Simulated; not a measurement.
Gas-phase electronic energies from the program, PBE0-D4/def2-TZVP geometries. CCSD(T)/CBS is the MP2 limit (def2-TZVPP, def2-QZVPP) plus CCSD(T) − MP2 in def2-TZVPP, frozen cores. This one scheme is used for every species. DFT in def2-TZVPP. B3LYP here is the variant with VWN-RPA as its local correlation; programs differ in this. For Se outer-core shells are correlated without core-valence functions, which leaves a few kJ/mol of doubt a bond. Scalar relativity is left out up to krypton. Each species was taken in one conformer, which may not be the lowest. Close contacts that the SMILES don't draw, and that count in the energies: Se···Al 2.75 Å in `[AlH2][BH]C[SeH]`.

Reaction (redistribution): `[AlH2][BH]C[SeH]` + `N[SiH](O)F` → `N[SiH](F)[SeH]` + `OC[BH][AlH2]`

CCSD(T)/CBS gives +134.9 kJ/mol.

**Question.** Another level gave +129.4 kJ/mol. Which?
A. B3LYP/def2-TZVPP
B. PBE0-D4/def2-TZVPP
C. ωB97M-V/def2-TZVPP
D. CCSD/def2-TZVPP

**Answer.** C. ωB97M-V 129.4, PBE0-D4 124.4, B3LYP 116.9, CCSD/def2-TZVPP 134.7 kJ/mol.

Largest T1 diagnostic among the species: 0.011.

From PBE to PBE0 (25 % exact exchange), in def2-TZVPP and without D4, ΔE moves by +4.3 kJ/mol. In def2-TZVPP, CCSD(T) changes the Hartree–Fock value by +21.1 kJ/mol (the triples alone add +3.2 kJ/mol) and MP2 changes it by +27.3 kJ/mol. The D4 term adds +5.9 kJ/mol with B3LYP and +2.9 kJ/mol with PBE0; it sums over pairs of atoms, weighted by their polarisabilities, and B3LYP, whose exchange is more repulsive, gets the larger term.

CCSD(T)/CBS has its own doubt, a few kJ/mol and more with outer-core shells, so smaller differences from it don't rank the levels.

Wall-clock times of runs on species here (8 to 10 atoms): PBE0-D4/def2-TZVPP single point (4 runs), 2.2 to 3.3 s each; wB97M-V/def2-TZVPP single point (4 runs), 6.5 to 14 s each; PBE0-D4/def2-TZVP relaxation (4 runs), 31 s to 1.7 min each; PBE0-D4/def2-TZVP vibrational analysis (3 runs), 80 s to 2.5 min each. They ran on 2 to 4 threads of AMD EPYC 7R13 or Arm Neoverse V2 (where recorded). Some hosts were shared, and the program was a development build.
